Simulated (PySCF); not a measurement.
The scaffold cyclopropyl-X carries different groups X. Gas-phase values, no solvent. One relaxed conformer stands for each flexible species; it need not be the lowest. Strings in code marks are SMILES.

The brightest of the four lowest singlets (TDA) from two functionals at the same geometries (B3LYP-D3(BJ)/def2-TZVP), both in PySCF: PBE-D3(BJ)/def2-TZVP and B3LYP-D3(BJ)/def2-TZVP. B3LYP has the VWN-RPA correlation part, as in Gaussian. Excitations are Tamm–Dancoff values on a coarser integration grid. The basis has no diffuse functions, so Rydberg states are missing or too high.

| species | PBE-D3(BJ)/def2-TZVP (eV) | B3LYP-D3(BJ)/def2-TZVP (eV) |
|---|---|---|
| X = vinyl (`C=CC1CC1` (C–C–C–C torsion 145°)) | 6.72 | 7.02 |
| X = methylamino (`CNC1CC1` (C–N–C–C torsion 157°)) | 6.58 | 7.29 |
| X = thioformyl (`C1CC1C=S` (S–C–C–C torsion 147°)) | 5.38 | 5.60 |
| X = AlH2 | 5.45 | 5.93 |

Over these rows, drawn at random from the members with no instability flagged (it was tested for open shells, ions and some series alone), PBE minus B3LYP-D3(BJ): mean -0.43 eV, from -0.71 eV to -0.22 eV.
